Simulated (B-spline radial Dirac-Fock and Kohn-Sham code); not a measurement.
# Form factor and incoherent scattering function of Nb²⁸⁺

System: Nb²⁸⁺, configuration [Ne] 3s2 3p1.

Calculated with a radial atomic solver, using configuration-average Dirac-Fock orbitals. f₀ is the Fourier transform of the spherical electron density, S the Waller-Hartree incoherent function, and s = sin θ/λ. The electron scattering factor follows from the Mott-Bethe formula f_e = 0.023934 Å⁻¹·(Z − f₀)/s².

```
s (Å⁻¹)      f₀       S  f_e (Å)
      0  13.000   0.000        –
   0.03  12.995   0.007  744.734
   0.04  12.992   0.012  418.966
   0.06  12.982   0.027  186.274
   0.07  12.975   0.036  136.886
   0.09  12.959   0.060   82.855
   0.12  12.928   0.105   46.658
   0.15  12.887   0.164   29.904
   0.19  12.820   0.260   18.683
   0.25  12.692   0.441   10.840
   0.32  12.504   0.700    6.660
   0.41  12.207   1.094    4.100
   0.52  11.774   1.633    2.587
   0.67  11.097   2.404    1.594
   0.86  10.173   3.327    0.998
    1.1   9.030   4.317    0.632
   1.41   7.748   5.347    0.400
    1.8   6.490   6.455    0.255
   2.31   5.220   7.738    0.160
   2.96   3.888   9.068    0.101
    3.8   2.609  10.261    0.064
   4.87   1.720  11.132    0.040
   6.24   1.270  11.745    0.024
```

f₀ starts at the number of electrons, 13, and has fallen to half at s ≈ 1.80 Å⁻¹. The sum of ⟨r²⟩ over the electrons is 0.6852 bohr². For an ion f_e diverges as s goes to zero, because of the net charge.
